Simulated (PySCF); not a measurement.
Theoretical values (PySCF 2.14): GFN2-xTB geometry, NMR shieldings at PBE0/pcSseg-1/GIAO. One computed conformer, isolated molecule, no relativistic terms, fast rotation and ring inversion assumed for equivalent nuclei.

δ = σ(ref) − σ, references computed at the same level: 1H, 13C against TMS. Shifts are as computed. Against solution values, carbons near 30 ppm lie about +3 ppm off and those near 130 ppm about +5 ppm (rms about the fit 2.1 ppm; single classes can miss by 10 ppm). Of 1328 compounds with measured shifts, 309 miss one by over three times the rms of a fit or turn the order of signals round; such compounds aren't used in these exercises. Signals without a measured value on file couldn't be tested in this way; 1H shifts scatter by 0.2 ppm about their fit, and single ones miss by 0.5 ppm. OH and NH positions are gas-phase values without hydrogen bonding to other molecules.

**Question.** Order these molecules by the shift of their most shielded carbon, lowest δ first.
A. N#C[C@@H]1C[C@H]2C[C@@H]1C2
B. C=CC(C=C)=CN=C
C. Cc1ccccc1N
D. CO[SiH2]OCO[SiH3]

**Answer.** C (20.1 ppm, methyl carbon on an aromatic ring), A (28.1 ppm, sp3 CH α to a nitrile), D (50.4 ppm, methyl carbon bonded to O), B (126.8 ppm, terminal =CH2 carbon).

**Question.** Order these molecules by the shift of their most deshielded carbon, lowest δ first.
A. CO[SiH2]OCO[SiH3]
B. N#C[C@@H]1C[C@H]2C[C@@H]1C2
C. C=CC(C=C)=CN=C

**Answer.** A (84.2 ppm, sp3 carbon bearing two oxygens), B (128.3 ppm, nitrile carbon), C (152.8 ppm, C=N carbon).

**Question.** How many 13C and 1H signals does each give (equivalence by symmetry and fast rotation, but not about amide C–N or C=N bonds)? `CO[SiH2]OCO[SiH3]`, `Cc1ccccc1N`, `N#C[C@@H]1C[C@H]2C[C@@H]1C2`, `C=CC(C=C)=CN=C`

**Answer.** CO[SiH2]OCO[SiH3]: 2 C, 4 H; Cc1ccccc1N: 7 C, 6 H; N#C[C@@H]1C[C@H]2C[C@@H]1C2: 7 C, 9 H; C=CC(C=C)=CN=C: 7 C, 9 H.

Run times: 4 timed runs behind this (PBE0/pcSseg-1 NMR shielding; inputs of 17 atoms) took 14 to 63 s of wall time each, on one thread of various AMD EPYC, Arm Neoverse and Intel Xeon processors. The hosts were shared with other jobs, which can slow a run.
